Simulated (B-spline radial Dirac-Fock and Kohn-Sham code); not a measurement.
## Bk⁴⁺: N7-O45O45 lines in intermediate coupling

System: berkelium as Bk⁴⁺, configuration 1s2 2s2 2p6 3s2 3p6 3d10 4s2 4p6 4d10 4f14 5s2 5p6 5d10 5f7 6s2 6p6.

Input of the calculation (task.json; shells as n, l, electrons):

```json
{"items": [{
  "Z": 97,
  "q": 4,
  "cfg": [[1, 0, 2], [2, 0, 2], [2, 1, 6], [3, 0, 2], [3, 1, 6], [3, 2, 10], [4, 0, 2], [4, 1, 6], [4, 2, 10], [4, 3, 14], [5, 0, 2], [5, 1, 6], [5, 2, 10], [5, 3, 7], [6, 0, 2], [6, 1, 6]],
  "A": 247,
  "rrms": 5.8153,
  "do": ["binding", "quiet", "double"]
}]}
```

Launch: `python xray_run.py task.json out`

The computed values come from a radial finite-basis atomic code: multi-electron Dirac-Fock with separately optimised hole states, Breit and Lamb-shift corrections added in first order. The two-hole levels come from diagonalising the Coulomb interaction among the jj configurations; intensities are independent-particle Coulomb rates. Kinetic energies are from the vacuum level. The model has no electron correlation. Open outer shells are spectators and are not coupled to the holes.

| kinetic energy (eV) | J | leading jj holes (weight) | leading LS term (weight) |
| --- | --- | --- | --- |
| 150.0 | 0 | O4O4 (0.97) | ¹S0 (0.56) |
| 155.9 | 2 | O4O4 (0.99) | ³F2 (0.56) |
| 165.4 | 4 | O4O5 (0.99) | ¹G4 (0.88) |
| 165.9 | 1 | O4O5 (1.00) | ³P1 (1.00) |
| 166.9 | 2 | O4O5 (0.98) | ³P2 (0.51) |
| 169.0 | 3 | O4O5 (1.00) | ³F3 (1.00) |
| 173.9 | 0 | O5O5 (0.97) | ³P0 (0.56) |
| 178.3 | 2 | O5O5 (1.00) | ¹D2 (0.49) |
| 180.4 | 4 | O5O5 (0.99) | ³F4 (0.88) |

The intensity is shared as follows: 165.4 eV 51.1 %, 180.4 eV 20.2 %, 178.3 eV 8.8 %, 169.0 eV 6.5 %, 166.9 eV 4.4 %, 150.0 eV 4.0 %, 155.9 eV 3.0 %, 173.9 eV 1.9 %, 165.9 eV 0.2 %.

The strongest line, by its leading LS label ¹G4, lies at 165.4 eV. The mean weight of the leading component is 0.99 in jj and 0.72 in LS coupling, so jj labels describe these levels better.
